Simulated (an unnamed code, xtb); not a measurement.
One start, two levels: C2H8Cl2Si2 (intended: SMILES CC[Si]([SiH3])(Cl)Cl), all coordinates scaled by 1.40.

```xyz
14

C      0.8856    -2.3623     0.5895
C      0.6075    -0.5506     1.6809
Si    -1.1612     1.0132     0.5283
Si    -0.1739     1.8592    -2.3168
Cl    -1.5150     3.4195     2.1631
Cl    -3.7328    -0.3762     0.2949
H      1.4189    -2.0610    -0.8392
H     -0.4527    -3.1471     0.4873
H      1.9253    -3.2536     1.3246
H      1.9594     0.2102     1.7790
H      0.1163    -0.8827     3.1177
H      0.0154     0.1863    -3.5010
H     -1.5427     3.1461    -3.1574
H      1.6498     2.7990    -2.1509
```
Charge 0, spin multiplicity 1.

With GFN2-xTB in xtb the first stationary point (minimum) lies 20.20 eV below the start; the intended bonds are there; point group C1.

Q: What does PBE0/def2-TZVP, restricted in the unnamed code give from the same start?

A: The same connectivity: the first stationary point (minimum) lies 23.04 eV below the start; the intended bonds are there; point group C1.
Bond lengths (Å): C1–C2 1.526, C1–H7 1.093, C1–H8 1.092, C1–H9 1.092, C2–Si3 1.865, C2–H10 1.096, C2–H11 1.095, Si3–Si4 2.342, Si3–Cl5 2.063, Si3–Cl6 2.065, Si4–H12 1.487, Si4–H13 1.485, Si4–H14 1.488; angles (°): C2–C1–H7 111.8, C2–C1–H8 111.4, C2–C1–H9 110.9, H7–C1–H8 107.5, H7–C1–H9 107.4, H8–C1–H9 107.7, C1–C2–Si3 114.4, C1–C2–H10 111.0, C1–C2–H11 111.0, Si3–C2–H10 106.8, Si3–C2–H11 106.9, H10–C2–H11 106.3, C2–Si3–Si4 116.4, C2–Si3–Cl5 108.1 (the first ones only).  Bonds are judged by distance (1.2 times the sum of covalent radii, 1.32 for bridging hydrogen, 1.5 where pieces are held stiffly; atoms across a flat four-ring of two O, N, S or halogen bridges, and doubly bridged s-block atoms, are not joined).
